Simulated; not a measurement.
Reaction (ligand exchange at a Zn–C bond): `C[CH2][Zn][CH3]` + H–F → `C[CH2][Zn][F]` + CH₄

Computed with an electronic-structure code on PBE0-D4/def2-TZVP structures; ΔE is electronic, products minus reactants. CCSD(T)/CBS is the MP2 limit (def2-TZVPP, def2-QZVPP) plus CCSD(T) − MP2 in def2-TZVPP, frozen cores. This one scheme is used for every species. Scalar relativity is left out up to krypton. Each species was taken in one conformer, which may not be the lowest.

`C[CH2][Zn][CH3]`:

```xyz
12

C     0.583    0.269    2.011
C     0.909   -0.571    0.776
Zn   -0.163   -0.179   -0.812
C    -1.231    0.211   -2.390
H    -0.455    0.141    2.331
H     1.215    0.004    2.866
H     0.728    1.338    1.829
H     1.965   -0.446    0.508
H     0.791   -1.636    1.007
H    -1.288    1.287   -2.571
H    -2.252   -0.163   -2.276
H    -0.802   -0.256   -3.281
```

H–F:

```xyz
2

F    -0.281    0.363    0.023
H     0.281   -0.363   -0.023
```

`C[CH2][Zn][F]`:

```xyz
9

C     0.968   -0.627    0.014
C    -0.489   -0.291   -0.293
Zn   -1.083    1.435    0.328
F    -1.627    3.008    0.893
H     1.170   -0.632    1.088
H     1.231   -1.619   -0.367
H     1.659    0.086   -0.441
H    -0.671   -0.323   -1.371
H    -1.157   -1.037    0.149
```

CH₄:

Cartesian coordinates in Å:
```
C 0.000 0.000 0.000
H -0.272 0.852 0.623
H -0.265 -0.924 0.513
H 1.073 0.016 -0.189
H -0.536 0.056 -0.947
```

```json
{"species": "`C[CH2][Zn][CH3]`", "CCSD(T)/CBS(def2) energy (Eh)": "-1897.34448"}
{"species": "H–F", "CCSD(T)/CBS(def2) energy (Eh)": "-100.39570"}
{"species": "`C[CH2][Zn][F]`", "CCSD(T)/CBS(def2) energy (Eh)": "-1957.32060"}
{"species": "CH₄", "CCSD(T)/CBS(def2) energy (Eh)": "-40.46206"}
```

Q: Work out ΔE.

A: ΔE = (-1957.32060) + (-40.46206) − (-1897.34448) − (-100.39570) = -0.04248 Eh = -111.5 kJ/mol.

Largest T1 diagnostic among the species: 0.015.

Leaving LDA and LC-ωPBE aside and taking each functional with its dispersion term where it has one, the values, not all of them listed here, spread over 18.3 kJ/mol, from B97M-V to HSE06-D4. LDA lies +11.1 kJ/mol from PBE without D4. At CCSD(T), def2-SVP lies −4.9 kJ/mol from the extrapolated value and def2-TZVPP +3.7 kJ/mol.

Wall-clock times of runs on species here (2 to 12 atoms): CCSD(T)/def2-SVP single point (2 runs), 0.15 to 0.2 s each on 2 threads; PBE0-D4/def2-TZVPP single point (4 runs), 0.15 to 11 s each on 2 to 4 threads; B97M-V/def2-TZVPP single point (4 runs), 0.45 to 24 s each on 2 to 4 threads; PBE0-D4/def2-TZVP vibrational analysis (4 runs), 1.2 to 99 s each on 2 to 4 threads, plus one NVIDIA H100 GPU for one of the runs. They ran on AMD EPYC 7R13 or Arm Neoverse V1 (where recorded). Some hosts and some GPUs were shared, and the program was a development build.
